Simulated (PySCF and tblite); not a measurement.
Results of a calculation; reference values are marked as such.
Stationary points of C5H7FSi at PBE0-D3(BJ)/def2-SVP, in Å:

Structure A

```
 1 F     2.743   -1.300   -0.852
 2 Si    2.227   -0.058    0.070
 3 C     0.384   -0.045   -0.024
 4 C    -0.346   -0.911   -0.777
 5 C    -1.770   -0.632   -0.626
 6 C    -1.923    0.408    0.222
 7 C    -0.579    0.872    0.679
 8 H     2.725   -0.279    1.460
 9 H     2.838    1.194   -0.467
10 H    -0.478    0.814    1.779
11 H     0.069   -1.703   -1.405
12 H    -2.569   -1.184   -1.124
13 H    -2.865    0.856    0.540
14 H    -0.405    1.935    0.422
```

Structure B

```
 1 F     2.718   -1.063   -0.411
 2 Si    1.756    0.193   -0.018
 3 C     0.154   -0.483    0.745
 4 C    -0.480   -1.183   -0.392
 5 C    -1.449   -0.373   -0.910
 6 C    -1.539    0.827   -0.114
 7 C    -0.629    0.762    0.903
 8 H     2.517    1.005    0.974
 9 H     1.426    0.952   -1.249
10 H     0.421   -1.063    1.642
11 H    -0.161   -2.153   -0.772
12 H    -2.049   -0.582   -1.797
13 H    -2.224    1.654   -0.303
14 H    -0.462    1.508    1.680
```

Structure C

```
 1 F     2.843   -1.413   -0.043
 2 Si    2.187    0.072    0.069
 3 C     0.343   -0.082    0.037
 4 C    -0.442   -0.913   -0.801
 5 C    -1.776   -0.510   -0.726
 6 C    -1.897    0.569    0.160
 7 C    -0.622    0.874    0.663
 8 H     2.610    0.693    1.356
 9 H     2.700    0.855   -1.087
10 H    -0.132   -0.186    1.248
11 H    -0.055   -1.760   -1.368
12 H    -2.610   -1.001   -1.230
13 H    -2.819    1.075    0.444
14 H    -0.330    1.726    1.278
```

Level: CAM-B3LYP/pcSseg-1 + D3(BJ), IEF-PCM chloroform on PBE0-D3(BJ)/def2-SVP stationary points, with GFN2-xTB thermal terms.

Problem. Which structure is a saddle point, and along which motion?

Solution. C: one imaginary mode (1096i cm⁻¹ at GFN2-xTB, mostly on H10, C7, C3), along the shift of hydrogen on C3 from C3 to C7.

Problem. Give their symmetry and energies above the lowest.

Solution. A Cs, 1.1 kcal/mol; B C1, 0.0 kcal/mol; C C1, 28.8 kcal/mol.

Tunnelling of the moving H, left out here, will speed the real process.

The calculation behind this (14 atoms in its input) needed 4.6 min (wall time) on one thread of Arm Neoverse V1, with a peak memory of 0.9 GiB. The host was shared, so the time is rough.
